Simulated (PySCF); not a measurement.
## Mayer bond orders and bond lengths

C₈H₁₂O.
Atom-mapped SMILES: `[CH3:1][O:2][CH2:3][C@:4]12[CH2:5][C@@H:6]3[C@H:7]([CH2:8]1)[C@H:9]23` (hydrogens: H10, H11, H12 on C1; H13, H14 on C3; H15, H16 on C5; H17 on C6; H18 on C7; H19, H20 on C8; H21 on C9)

Geometry (GFN2-xTB, Å), atoms numbered from 1 in this order:
```xyz
21
C8H12O angstrom
C      3.1068   -0.3315    0.9961
O      1.7246   -0.0995    0.9827
C      1.1511   -0.2512   -0.2966
C     -0.3304    0.0153   -0.2124
C     -0.8733    1.4142    0.1319
C     -2.0966    1.0100   -0.6664
C     -2.3455   -0.4605   -0.3799
C     -1.2666   -0.9111    0.5846
C     -1.3318   -0.0476   -1.4055
H      3.3447   -1.3550    0.6775
H      3.4379   -0.1854    2.0225
H      3.6373    0.3691    0.3377
H      1.3259   -1.2740   -0.6727
H      1.6172    0.4524   -1.0079
H     -0.9979    1.6441    1.1892
H     -0.3132    2.2096   -0.3557
H     -2.8680    1.6620   -1.0408
H     -3.3054   -0.9233   -0.5370
H     -1.0192   -1.9631    0.4568
H     -1.3919   -0.6868    1.6430
H     -1.2147   -0.2708   -2.4476
```

Bond orders from the PBE0/pcSseg-1 density (PySCF). One conformer (not necessarily the lowest) at the GFN2-xTB geometry, without solvent, vibrations or thermal averaging.

**Question.** Where do the orders between heavy atoms depart from those drawn in the SMILES?

**Answer.** The largest departure is 0.115, at C9–C4 (drawn single, 0.885), C7–C9 (drawn single, 0.888) and C9–C6 (drawn single, 0.888).

**Question.** Give the Mayer order of every bond between heavy atoms, beside its length.

**Answer.** 
```tsv
bond	drawn as	length (Å)	Mayer order
C1–O2	single	1.402	0.938
O2–C3	single	1.410	0.945
C3–C4	single	1.508	1.067
C4–C5	single	1.540	0.952
C5–C6	single	1.516	0.969
C6–C7	single	1.519	0.925
C7–C8	single	1.516	0.969
C7–C9	single	1.500	0.888
C8–C4	single	1.540	0.952
C9–C4	single	1.559	0.885
C9–C6	single	1.500	0.888
```

By pair of heavy elements: C–O: all 2 within 0.02 of one another (0.938 to 0.945). C–C: lowest C9–C4, C7–C9 and C9–C6 (0.885, 1.559 Å), highest C3–C4 (1.067, 1.508 Å); in 14 of the 36 pairs the longer bond (by over 0.003 Å) has the higher order (by 0.02 or more). Bonds named together lie within 0.004.

**Question.** And the bonds to hydrogen?

**Answer.** C–H: 0.93 to 1.02 (12 bonds).

**Question.** Sum the orders of all bonds at each heavy atom with more than one neighbour and set the sums beside the valence in the SMILES.

**Answer.** C1 3.830 (drawn 4), O2 1.883 (drawn 2), C3 3.868 (drawn 4), C4 3.856 (drawn 4), C5 3.820 (drawn 4), C6 3.769 (drawn 4), C7 3.769 (drawn 4), C8 3.820 (drawn 4), C9 3.683 (drawn 4). Orders between atoms that aren't bonded are not in these sums.

Mayer orders depend on the basis set.

These values come from a run that also computed NMR shieldings. Hardware: Arm Neoverse N1, one thread, shared host. Cost: 87 s of wall time (grids of density and orbitals included).
